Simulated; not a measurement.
Conformers of CH$_{5}$F$_{2}$O$_{3}$Ta, SMILES `C[O][Ta]([OH])([OH])([F])[F]`, each relaxed with PBE0-D4/def2-TZVP. CBS adds the triple-zeta coupled-cluster correction to the MP2 limit.

Elements past krypton have def2 core potentials. Outer-core shells of Ta are correlated without core-valence functions. Spin–orbit coupling is left out.

Not all of them had a frequency check.

Conformer A:

```xyz
12

C    -1.672   -0.705    1.123
O    -0.797    0.258    0.591
Ta    0.883    0.349   -0.225
O     1.053   -0.166   -2.060
O     0.756    2.151   -0.740
F     1.102   -1.525    0.131
F     2.374    0.641    0.881
H    -2.566   -0.769    0.498
H    -1.184   -1.683    1.164
H    -1.965   -0.402    2.130
H     1.151   -1.103   -2.249
H     0.865    2.953   -1.243
```

Conformer B:

Cartesian coordinates in Å:
```
C -0.133 0.179 2.239
O 0.082 0.264 0.869
Ta 0.250 0.199 -0.979
O 1.058 -1.529 -0.903
O -1.639 0.339 -1.215
F 1.326 1.733 -1.096
F 0.358 0.036 -2.891
H 0.258 -0.769 2.617
H -1.204 0.234 2.450
H 0.375 1.004 2.747
H 1.264 -1.974 -1.730
H -1.995 0.283 -2.106
```

(1) Which is lowest in electronic energy at CCSD(T)/CBS (frozen core, def2 sets), and by how much? (Best estimate.)

(2) Give the energies relative to B (kJ/mol) with ωB97M-V/def2-TZVPP, PBE/def2-TZVPP, r2SCAN/def2-TZVPP, HF/def2-TZVPP, CCSD/def2-TZVPP, HF/CBS(def2), MP2/CBS(def2). (An estimate is asked.)

## Answers

(1) Computed: B; A lies 9.5 kJ/mol higher.

(2) The program gave:
```csv
level,A
ωB97M-V/def2-TZVPP,8.4
PBE/def2-TZVPP,12.6
r2SCAN/def2-TZVPP,10.6
HF/def2-TZVPP,8.9
CCSD/def2-TZVPP,10.2
HF/CBS(def2),9.0
MP2/CBS(def2),9.9
```

Wall times of runs on species here (12 atoms): PBE0-D4/def2-TZVPP single point (2 runs), 2.2 to 3.6 s each; wB97M-V/def2-TZVPP single point (2 runs), 4.1 to 9 s each; CCSD(T)/def2-TZVPP single point (2 runs), 9 to 20 s each; PBE0-D4/def2-TZVP relaxation (2 runs), 21 to 54 s each. They ran on one NVIDIA H100 GPU, with 2 threads of AMD EPYC 7R13. The hosts and some GPUs were shared with other jobs. The program was a development build.
